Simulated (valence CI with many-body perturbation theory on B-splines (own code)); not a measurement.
Ac³⁸⁺: fill in the table

Calculated by relativistic CI+MBPT: five valence electrons over a frozen Dirac-Fock core [Kr] 4d10, radial functions for each j: 7 s, 7 p, 7 d, 7 f, 4 g, 2 h, with the one-electron correlation potential Σ1, the two-electron term Σ2, the three-electron term Σ3, Breit, model QED; selected CI, second order for the rest, scaled by the run's own slope (own B-spline code, finite nucleus).

No measured spectrum was set against this ion. As an estimate, large intervals hold to a few tenths of a per cent, small ones and those within an open d or f shell to about a per cent. Among the levels kept, up to 950 cm⁻¹ of a level comes from second order outside the variational space, and about a tenth of that is noise between levels of different J, which matters for small intervals. Only levels of the ground parity were solved; by the run's estimate the other parity begins above the list, which can be wrong where configurations are misplaced.

| Level | E (eV) |
| --- | --- |
| (4f5/2^5) J=5/2 | 0.000 |
| (4f5/2^4 4f7/2) J=7/2 [a] | 7.543 |
| (4f5/2^4 4f7/2) J=5/2 | 8.996 |
| (4f5/2^4 4f7/2) J=3/2 [a] | ? |
| (4f5/2^4 4f7/2) J=1/2 | 10.838 |
| (4f5/2^4 4f7/2) J=9/2 [a] | ? |
| (4f5/2^4 4f7/2) J=15/2 | 12.556 |
| (4f5/2^4 4f7/2) J=11/2 [a] | 13.366 |
| (4f5/2^4 4f7/2) J=7/2 [b] | 13.935 |
| (4f5/2^4 4f7/2) J=13/2 | ? |
| (4f5/2^4 4f7/2) J=9/2 [b] | 16.353 |
| (4f5/2^3 4f7/2^2) J=5/2 [a] | 18.136 |
| (4f5/2^4 4f7/2) J=11/2 [b] | 18.786 |
| (4f5/2^3 4f7/2^2) J=9/2 [a] | 19.699 |
| (4f5/2^3 4f7/2^2) J=5/2 [b] | ? |
| (4f5/2^3 4f7/2^2) J=15/2 [a] | 20.319 |
| (4f5/2^3 4f7/2^2) J=3/2 [a] | 20.475 |
| (4f5/2^3 4f7/2^2) J=11/2 [a] | 20.730 |
| (4f5/2^3 4f7/2^2) J=13/2 [a] | ? |
| (4f5/2^4 4f7/2) J=3/2 [b] | ? |

Levels are named by their leading jj configuration (3d3/2^4 stands for four electrons in 3d with j = 3/2), which in mixed levels can hold well under half, so a name can repeat and another be missing. Letters in brackets count levels of one name in rising energy.

Question: The levels stand in rising order. What does the calculation give for the missing energies?

Answer: (4f5/2^4 4f7/2) J=3/2 [a] 9.690; (4f5/2^4 4f7/2) J=9/2 [a] 11.613; (4f5/2^4 4f7/2) J=13/2 14.108; (4f5/2^3 4f7/2^2) J=5/2 [b] 19.802; (4f5/2^3 4f7/2^2) J=13/2 [a] 21.022; (4f5/2^4 4f7/2) J=3/2 [b] 21.210.

Time and hardware: the calculation behind this took 5.4 min (wall time) on one thread of Intel Xeon at 2.3 GHz. The host was shared, so the time is rough.
